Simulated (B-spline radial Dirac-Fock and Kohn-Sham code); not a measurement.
## L1 emission of Bk⁴⁺

System: berkelium as Bk⁴⁺, 1s2 2s2 2p6 3s2 3p6 3d10 4s2 4p6 4d10 4f14 5s2 5p6 5d10 5f7 6s2 6p6, inside a Watson sphere of charge -4 and radius 2.2 Å (a model of the Madelung potential; inside it an electron's potential energy is raised by 26.2 eV).

Input of the calculation (task.json; shells as n, l, electrons):

```json
{"items": [{
  "Z": 97,
  "q": 4,
  "cfg": [[1, 0, 2], [2, 0, 2], [2, 1, 6], [3, 0, 2], [3, 1, 6], [3, 2, 10], [4, 0, 2], [4, 1, 6], [4, 2, 10], [4, 3, 14], [5, 0, 2], [5, 1, 6], [5, 2, 10], [5, 3, 7], [6, 0, 2], [6, 1, 6]],
  "A": 247,
  "rrms": 5.8153,
  "watson": [-4, 2.2],
  "do": ["binding", "quiet", "decay"],
  "holes": ["K", "L1", "L2", "L3", "M1", "M2", "M3", "M4", "M5", "N1", "N2", "N3", "N4", "N5", "N6", "N7"]
}]}
```

Launch: `python xray_run.py task.json out`

Method: a relativistic independent-particle model: LDA orbitals of the hole state, radiative multipoles to third order, Auger rates from the Coulomb interaction with a continuum orbital, Dirac-Fock energies. Computed with a radial B-spline solver.

```csv
line,multipole,energy (eV),rate (s⁻¹),share (%)
L1-L3,E1,5831.9,3.62e+14,7.37
L1-M2,E1,19118.3,1.75e+15,35.7
L1-M3,E1,20280.8,1.32e+15,27.0
L1-M4,E2,20910.7,9.08e+13,1.85
L1-M5,E2,21136.4,1.35e+14,2.74
L1-N2,E1,23697.7,4.80e+14,9.79
L1-N3,E1,24011.5,4.29e+14,8.73
L1-N4,E2,24306.5,1.59e+13,0.323
L1-N5,E2,24363.1,2.56e+13,0.522
L1-O2,E1,24938.9,1.25e+14,2.54
L1-O3,E1,25016.8,1.14e+14,2.32
L1-O4,E2,25133.0,3.16e+12,0.0643
L1-O5,E2,25144.8,5.16e+12,0.105
L1-P2,E1,25240.1,2.41e+13,0.490
L1-P3,E1,25254.7,2.10e+13,0.428
```

The listed lines hold 100.0 % of the radiative rate. The radiative width is 3.23 eV in the length form and 3.26 eV in the velocity form; the two differ because the transition energies are not eigenvalue differences of the potential that gave the orbitals.
